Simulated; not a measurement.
`N=C(N)[SiH3]` + `O[SiH3]` → `N=C([SiH3])O[SiH3]` + NH₃  (substitution at a C–N bond)

Computed with an electronic-structure code on PBE0-D4/def2-TZVP structures; ΔE is electronic, products minus reactants. CCSD(T)/CBS adds triple-zeta CCSD(T) − MP2 to the extrapolated MP2 energy (def2 sets, frozen cores). This one scheme is used for every species. DFT in def2-TZVPP. B3LYP here is the variant with VWN-RPA as its local correlation; programs differ in this. Each species was taken in one conformer, which may not be the lowest.

Problem. Is it downhill or uphill in electronic energy at CCSD(T)/CBS, and by how much? (An estimate is asked.)

Solution. The calculation gave: Downhill: ΔE = -6.6 kJ/mol.

Problem. What do these levels give: PBE-D4, PBE0-D4, ωB97M-V, PBE, r2SCAN, B3LYP, HF/def2-TZVPP, MP2/def2-TZVPP, CCSD(T)/def2-TZVPP, SCS-MP2/def2-QZVPP, MP2/CBS(def2), CCSD/CBS(def2)? (Estimate.)

Solution. Computed: PBE-D4 -3.0, PBE0-D4 -2.0, ωB97M-V -6.1, PBE 0.7, r2SCAN -1.9, B3LYP 1.6, HF/def2-TZVPP -0.6, MP2/def2-TZVPP -5.0, CCSD(T)/def2-TZVPP -8.4, SCS-MP2/def2-QZVPP -4.3, MP2/CBS(def2) -3.3, CCSD/CBS(def2) -4.6 kJ/mol.

Largest T1 diagnostic among the species: 0.014.

In def2-TZVPP, CCSD(T) changes the Hartree–Fock value by −7.8 kJ/mol (the triples alone add −2.0 kJ/mol) and MP2 changes it by −4.4 kJ/mol. The D4 term adds −5.9 kJ/mol with B3LYP and −3.4 kJ/mol with PBE0; it sums over pairs of atoms, weighted by their polarisabilities, and B3LYP, whose exchange is more repulsive, gets the larger term.

Wall times of runs on species here (4 to 12 atoms): PBE-D4/def2-TZVPP single point (4 runs), 1.1 to 5.5 s each; wB97M-V/def2-TZVPP single point (4 runs), 1.9 to 23 s each; PBE0-D4/def2-TZVP relaxation (4 runs), 2.4 to 66 s each; CCSD(T)/def2-TZVPP single point (4 runs), 1.6 s to 3.4 min each. They ran on 2 to 4 threads of various AMD EPYC and Arm Neoverse processors (where recorded). Some hosts were shared, so the times are rough. The program was a development build.
